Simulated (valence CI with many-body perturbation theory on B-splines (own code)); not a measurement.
## Level structure of Lv CIII

Method: valence CI with perturbative core correlation (CI+MBPT): four valence electrons over a frozen Dirac-Fock core [Ne], a basis of 11 s, 11 p, 9 d, 7 f, 5 g, 2 h, 1 i functions for each j, with the one-electron correlation potential Σ1 (screened to all orders), the two-electron term Σ2, the three-electron term Σ3, Breit, model QED; selected single and double excitations, second order for the rest (own B-spline code, finite nucleus).

The last digits are not significant, and no measured levels were compared; by estimate large intervals hold to a few tenths of a per cent, small ones and those within an open d or f shell to about a per cent. The start configuration was taken from a lighter ion of the sequence.

Levels 46 to 79 of 79, with energies above the lowest level, (3s^2 3p1/2^2) J=0. "Leading %" is the weight of the configuration and term that name the level; weights of strongly mixed levels are sums over their largest components and can fall short. In the jj column 3d3/2^4 stands for four electrons in 3d with j = 3/2. Lifetimes count E1, E2, E3, M1 and M2 decay at the calculated energies, and are blank where another channel may lead or the interval is too uncertain; long ones can be off by a factor of two.

```
No.  Configuration  Term  J  E (eV)  Leading %      g  Lifetime                    Leading jj
 46        3s²3p3d   ³P°  2  8421.2         22  0.966    117 fs       3s^2 3p3/2 3d5/2 (48 %)
 47        3s²3p3d   ³D°  3  8452.1         68  1.197    128 fs       3s^2 3p3/2 3d5/2 (98 %)
 48          3p³3d   ³P°  0  8454.7         48          28.5 fs    3p1/2^2 3p3/2 3d3/2 (72 %)
 49          3p³3d   ³F°  3  8461.0         14  0.986   34.5 fs    3p1/2^2 3p3/2 3d3/2 (51 %)
 50        3s3p3d²   ⁵G°  2  8463.3         25  0.778   8.81 fs       3s 3p1/2 3d3/2^2 (52 %)
 51          3p³3d   ³D°  1  8467.2         32  1.006   13.9 fs    3p1/2^2 3p3/2 3d3/2 (86 %)
 52        3s²3p3d   ¹P°  1  8473.8         60  1.060    165 fs       3s^2 3p3/2 3d5/2 (99 %)
 53          3p³3d   ³F°  3  8492.3         13  0.989   4.08 fs       3s 3p1/2 3d3/2^2 (52 %)
 54        3s3p3d²   ³P°  0  8549.3         40          2.60 fs       3s 3p1/2 3d3/2^2 (73 %)
 55        3s3p3d²   ³D°  1  8551.0         33  0.799   3.23 fs       3s 3p1/2 3d3/2^2 (99 %)
 56        3s3p3d²   ³D°  1  8564.3         25  1.023   2.46 fs       3s 3p1/2 3d3/2^2 (88 %)
 57        3s3p3d²   ³D°  2  8572.1         26  1.088   1.88 fs       3s 3p1/2 3d3/2^2 (86 %)
 58        3s3p²3d    ⁵D  4  8670.3         46  1.352    583 fs  3s 3p1/2 3p3/2 3d5/2 (100 %)
 59        3s3p²3d    ³P  2  8708.1         35  1.339   30.3 fs   3s 3p1/2 3p3/2 3d5/2 (97 %)
 60        3s3p²3d    ³G  5  8708.5         66  1.229   11.3 ps  3s 3p1/2 3p3/2 3d5/2 (100 %)
 61        3s3p²3d    ⁵P  3  8723.9         37  1.312    136 fs   3s 3p1/2 3p3/2 3d5/2 (99 %)
 62        3s3p²3d    ³D  3  8741.6         59  1.238   30.9 fs   3s 3p1/2 3p3/2 3d5/2 (97 %)
 63        3s3p²3d    ³P  1  8749.9         31  1.162    120 fs  3s 3p1/2 3p3/2 3d5/2 (100 %)
 64        3s3p²3d    ³F  4  8751.2         45  1.154   53.9 fs   3s 3p1/2 3p3/2 3d5/2 (97 %)
 65        3s3p²3d    ¹D  2  8758.3         34  1.074   24.6 fs   3s 3p1/2 3p3/2 3d5/2 (98 %)
 66        3s3p²3d    ³D  3  8768.5         38  1.163   6.23 fs   3s 3p1/2 3p3/2 3d5/2 (87 %)
 67        3s3p²3d    ³F  4  8770.2         55  1.131   10.4 fs   3s 3p1/2 3p3/2 3d5/2 (86 %)
 68        3s3p²3d    ³P  1  8776.1         34  1.054   13.3 fs   3s 3p1/2 3p3/2 3d5/2 (87 %)
 69        3s3p²3d    ¹D  2  8798.5         15  1.158   17.9 fs   3s 3p1/2 3p3/2 3d5/2 (78 %)
 70        3s3p²3d    ³D  1  8800.3         26  1.157   32.0 fs   3s 3p1/2 3p3/2 3d5/2 (94 %)
 71        3s3p²3d    ¹F  3  8800.5         34  1.093   5.75 fs   3s 3p1/2 3p3/2 3d5/2 (85 %)
 72        3s3p²3d    ³P  0  8802.5         55          78.5 fs   3s 3p1/2 3p3/2 3d5/2 (98 %)
 73        3s3p²3d    ³D  2  8817.7         32  1.144   3.62 fs   3s 3p1/2 3p3/2 3d5/2 (99 %)
 74         3p²3d²    ³F  2  8844.9         41  0.755    723 fs        3p1/2^2 3d3/2^2 (99 %)
 75         3s²3d²    ³F  3  8871.7         69  1.050   2.32 fs       3s^2 3d3/2 3d5/2 (69 %)
 76         3s²3d²    ¹G  4  8885.4         65  1.030   2.77 fs       3s^2 3d3/2 3d5/2 (83 %)
 77         3s²3d²    ³P  2  8887.4         38  1.137   2.35 fs       3s^2 3d3/2 3d5/2 (74 %)
 78         3p²3d²    ³P  0  8893.7         59           949 fs        3p1/2^2 3d3/2^2 (99 %)
 79         3s²3d²    ³P  1  8897.0         80  1.450   2.48 fs       3s^2 3d3/2 3d5/2 (80 %)
```

The calculation behind this took 3.8 min (wall time) on one thread of Arm Neoverse V1. The host was shared with other jobs, which can slow a run.
